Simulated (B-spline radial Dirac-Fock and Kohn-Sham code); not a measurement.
**Cf⁵⁺: eigenvalues, ΔSCF and the reference**

System: californium as Cf⁵⁺, configuration [Rn] 5f7.

The density-functional columns are spherical, spin-unpolarised Dirac-Kohn-Sham results without Breit or QED terms: −ε is minus the orbital energy of the initial state and ΔSCF the difference of two total energies. The reference in the last column comes from Dirac-Fock (average of configuration) total-energy differences with a finite nucleus, the Breit interaction including its frequency dependence, and self-energy and vacuum-polarisation corrections. All numbers are from a radial atomic solver, in eV; a selection of levels is shown. The Kohn-Sham columns are given as differences from the reference. For the 1s level of heavy atoms much of the gap between ΔSCF and the reference is the Breit and QED part, -921.7 eV here; for other levels the error of the functional can be larger.

```
     level  LDA −ε − DF  LDA ΔSCF − DF  PBE −ε − DF  PBE ΔSCF − DF  Dirac-Fock
    K (1s)        +65.7         +925.3       +162.4        +1025.7    135010.3
   L1 (2s)       -187.0          -18.4       -170.6           -2.4     26095.7
L2 (2p1/2)       -100.5         +122.6        -92.0         +131.0     25183.7
L3 (2p3/2)       -158.7           +6.8       -155.6           +9.6     19981.8
   M1 (3s)       -125.9          -73.7       -121.5          -69.5      6845.7
M2 (3p1/2)        -98.0          -41.0        -96.0          -39.2      6431.5
M3 (3p3/2)       -101.6          -54.0       -101.1          -53.6      5203.4
M4 (3d3/2)        -75.9          -18.3        -76.1          -18.6      4563.2
M5 (3d5/2)        -79.6          -25.0        -79.9          -25.4      4326.4
   N1 (4s)        -76.6          -52.7        -74.6          -50.7      1897.9
N2 (4p1/2)        -64.8          -40.7        -63.9          -39.8      1706.9
N3 (4p3/2)        -63.2          -41.6        -62.4          -40.9      1373.7
N4 (4d3/2)        -47.5          -25.6        -47.5          -25.6      1072.8
N5 (4d5/2)        -47.3          -26.0        -47.2          -26.0      1013.0
N6 (4f5/2)        -25.4           -2.9        -25.9           -3.4       614.9
N7 (4f7/2)        -25.8           -3.7        -26.3           -4.2       599.0
   O1 (5s)        -31.2          -18.2        -31.5          -18.5       497.5
O2 (5p1/2)        -25.0          -12.2        -25.5          -12.8       417.8
O3 (5p3/2)        -26.4          -14.7        -26.4          -14.7       334.0
O4 (5d3/2)        -15.0           -3.9        -15.2           -4.1       214.2
O5 (5d5/2)        -15.1           -4.2        -15.2           -4.3       201.4
 O6,7 (5f)         -6.3           +2.8         -6.6           +2.6       72.41
   P1 (6s)        -10.6           -2.4        -10.9           -2.8       126.6
P2 (6p1/2)         -6.1           +1.6         -6.5           +1.1       98.89
P3 (6p3/2)         -5.5           +1.5         -5.8           +1.1       82.25
```

Values without a named source are computed, but for edge energies of neutral atoms, which are taken from tables.
